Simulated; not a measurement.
Species: the osmium ion Os6+. Configuration: [Kr] 4d10 4f14 5s2 5p(1/2: 2, 3/2: 3) 5d(3/2: 3, 5/2: 0) (not the ground configuration).

All-electron calculation, Dirac Kohn-Sham, BLYP, spin-unpolarised, spherical densities, finite nucleus; Fermi nuclear charge, rms radius 5.4126 fm. Program: a radial shooting solver on a logarithmic mesh with Libxc functionals.

Energy parts (hartree):
part                       energy
total                 -17269.8701
kinetic                19595.4324
electron-nucleus      -43052.7047
Hartree                 6526.4773
exchange-correlation    -339.0751

Orbitals (lengths in bohr, moments of r in powers of bohr; <r^-3> diverges for s and p1/2; r(max) is where P^2 peaks):
| orbital | occ. | eigenvalue (hartree) | <r^-3> | r(max) | small-component weight |
|---|---|---|---|---|---|
| 1s1/2 | 2 | -2713.070 | - | 0.01103 | 8.26e-02 |
| 2s1/2 | 2 | -474.7204 | - | 0.06360 | 1.88e-02 |
| 2p1/2 | 2 | -454.7690 | - | 0.04709 | 1.89e-02 |
| 2p3/2 | 4 | -398.4811 | 17920 | 0.05415 | 1.69e-02 |
| 3s1/2 | 2 | -112.7784 | - | 0.1790 | 6.22e-03 |
| 3p1/2 | 2 | -103.8259 | - | 0.1674 | 6.17e-03 |
| 3p3/2 | 4 | -91.55061 | 4099 | 0.1818 | 5.61e-03 |
| 3d3/2 | 4 | -76.50783 | 711.8 | 0.1420 | 5.50e-03 |
| 3d5/2 | 6 | -73.84810 | 599.4 | 0.1460 | 5.35e-03 |
| 4s1/2 | 2 | -26.16971 | - | 0.4053 | 2.07e-03 |
| 4p1/2 | 2 | -22.40808 | - | 0.4043 | 1.98e-03 |
| 4p3/2 | 4 | -19.52268 | 964.7 | 0.4344 | 1.77e-03 |
| 4d3/2 | 4 | -13.33893 | 148.2 | 0.4293 | 1.57e-03 |
| 4d5/2 | 6 | -12.80416 | 122.1 | 0.4388 | 1.51e-03 |
| 5s1/2 | 2 | -6.27984 | - | 0.9082 | 5.10e-04 |
| 5p1/2 | 2 | -5.08285 | - | 0.9626 | 4.39e-04 |
| 4f5/2 | 6 | -4.96834 | 23.81 | 0.4027 | 1.13e-03 |
| 4f7/2 | 8 | -4.86424 | 22.68 | 0.4074 | 1.11e-03 |
| 5p3/2 | 3 | -4.59047 | 164.1 | 1.038 | 3.85e-04 |
| 5d3/2 | 3 | -2.90590 | 17.65 | 1.228 | 2.55e-04 |
| 5d5/2 | 0 | -2.84305 | 14.54 | 1.255 | 2.46e-04 |

The highest occupied level is 5d3/2 at -79.073 eV. The density falls to 0.001 e/bohr^3 at r = 2.86 bohr.

Cost: the calculation behind this took 0.16 s on one thread (processor not recorded).
